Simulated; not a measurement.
Values are calculated unless marked as measured or tabulated.
Task: Numerical settings for neutral radium, [Rn] 7s2. Code: a radial shooting solver on a logarithmic mesh with Libxc functionals. Model: scalar-relativistic Kohn-Sham, PBE, spin-unpolarised, spherical densities, finite nucleus; Fermi nuclear charge, rms radius 5.7211 fm. The defaults (mesh step 0.008 in ln r, mesh end at 40 bohr or more with all orbitals vanishing there, Anderson mixing 0.5 over 9 steps, residual threshold near 1e-9 with the energy settled to 1e-9 hartree or 1e-11 of itself, here a cap of 75 iterations) give E = -24962.949 hartree and 7s at -3.280 eV in 15 iterations. Run on one thread of a shared host, so times are rough (Arm Neoverse V1): 0.18 s of CPU time, 0.18 s wall, 15 iterations on 2440 mesh points. One setting is changed at a time: mesh step in ln r 0.005; mesh step in ln r 0.03; mesh step in ln r 0.003; mesh end (bohr) 3; mesh end (bohr) 2; residual threshold 1e-05; residual threshold 1e-13; mixing 0.05; linear mixing, mixing 0.05; linear mixing, mixing 0.2; mixing history 20; iteration cap 2. Which runs fail to converge, and which converge to a wrong energy?

Result: Not converged within the cap: linear mixing, mixing 0.05; linear mixing, mixing 0.2; iteration cap 2. Settled on a wrong energy, with an occupied level pushed above zero by the early mesh end: mesh end (bohr) 3 (+6.2 hartree); mesh end (bohr) 2 (+37.6 hartree). Apart from these: no run marked as converged misses the energy by more than 1 mhartree.
